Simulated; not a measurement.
`C/C(N)=C\[SiH3]` + `[CH3][Cd][F]` → `C[CH2][Cd][F]` + `N/C=C/[SiH3]` at 700 K and 1 bar (formal exchange of groups at a C–C bond).

Program: an electronic-structure code. Geometries: PBE0-D4/def2-TZVP. ΔE: electronic, gas phase. CBS: MP2 limit from def2 TZ/QZ plus the TZ coupled-cluster correction, frozen cores. Double bonds are as drawn, so ΔE can hold a change between cis and trans. def2 core potentials past Kr. For Cd outer-core shells are correlated without core-valence functions, which leaves a few kJ/mol of doubt a bond. Each species was taken in one conformer, which may not be the lowest.

```csv
species,CCSD(T)/CBS energy (Eh),H − E (kJ/mol),S (J/(mol·K))
`C/C(N)=C\[SiH3]`,-463.33913,386.3,505.7
`[CH3][Cd][F]`,-307.37791,145.8,356.4
`C[CH2][Cd][F]`,-346.63236,238.0,424.9
`N/C=C/[SiH3]`,-424.07389,295.6,427.6
```

H − E and S are ideal-gas, rigid-rotor, harmonic terms from PBE0-D4/def2-TZVP, for one conformer and one mirror image of each species. 1 Eh = 2625.50 kJ/mol, R = 8.31446 J/(mol·K).

Question: By hand: ΔE, ΔH, ΔS and ΔG.

Answer: ΔE = (-346.63236) + (-424.07389) − (-463.33913) − (-307.37791) = 0.01079 Eh = 28.3 kJ/mol. Δ(H − E) = 238.0 + 295.6 − 386.3 − 145.8 = 1.5, so ΔH = 29.8 kJ/mol. ΔS = 424.9 + 427.6 − 505.7 − 356.4 = -9.6 J/(mol·K). ΔG = 29.8 − 700 × (-9.6)/1000 = 36.5 kJ/mol.

Question: By hand: the equilibrium constant, and the temperature at which ΔG would vanish if ΔH and ΔS stayed fixed.

Answer: log₁₀ K = −ΔG/(RT ln 10) = -2.7. ΔH and −TΔS have one sign here, so there is no such temperature.

The number of gas molecules stays the same, so ΔS is small and ΔH decides. A doubt of 5 kJ/mol in ΔE shifts log₁₀ K by 0.4 here. Other conformers and mirror images would add mixing entropy, several J/(mol·K) or more a flexible species. Modes under 60 cm⁻¹, often nearly free rotors, make the harmonic entropy too high. These are equilibria of isolated gas molecules and say nothing of rates. Largest T1 diagnostic: 0.014 (customary marks: 0.02 for closed shells, 0.045 for open ones).

ΔS is within the doubt of such terms, so its sign, and with it that verdict, could turn.

Wall times of runs on species here (6 to 14 atoms): PBE0-D4/def2-TZVP relaxation (4 runs), 5.5 to 36 s each; PBE0-D4/def2-TZVP vibrational analysis (4 runs), 38 s to 4.8 min each. They ran on 2 to 4 threads of AMD EPYC 9R45 or Arm Neoverse V2 (where recorded). Some hosts were shared, and the program was a development build.
